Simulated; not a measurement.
# Which isomer of CH5BOSi gives these data?

These gas-phase data were calculated for one isomer of CH5BOSi at PBE0-D3(BJ)/def2-SVP (harmonic, unscaled wavenumbers; equilibrium rotational constants with average atomic masses):

| Item | Value |
| --- | --- |
| rotational constants | 9.84, 7.747, 4.707 GHz |
| all wavenumbers above 1500 cm⁻¹ | 3172, 3108, 2618, 2257, 2248 |

Candidates:

(1) `CB1O[SiH2]1`, a singlet
(2) `O=BC[SiH3]`, a singlet
(3) `B1C[SiH2]O1`, a singlet

Q: Assign the data to one candidate and say why.

A: Candidate (3). The band at 2618 cm⁻¹ lies where the B–H stretch is expected; (1), (2) have no mode between 2350 and 2900 cm⁻¹.

The same quantities for all candidates:

```tsv
	rotational constants (GHz)	wavenumbers above 1500 cm⁻¹	E above the lowest, PBE0-D3(BJ)/def2-SVP (kcal/mol)
(1)	17.63, 3.628, 3.182	3168, 3152, 3057, 2254, 2241, 1511	19.9
(2)	18.47, 2.669, 2.435	3150, 3083, 2255, 2252, 2243, 2077	0.7
(3)	9.84, 7.747, 4.707	3172, 3108, 2618, 2257, 2248	0.0
```

Each candidate is one conformer. Programs: an electronic-structure code.

Cost: 6 timed runs behind this (inputs of 9 atoms) took 5.7 to 33 s of wall time each (median 23 s), on 2 threads of Intel Xeon 6975P-C (Granite Rapids). The hosts were shared, so the times are rough. The program was a development build.
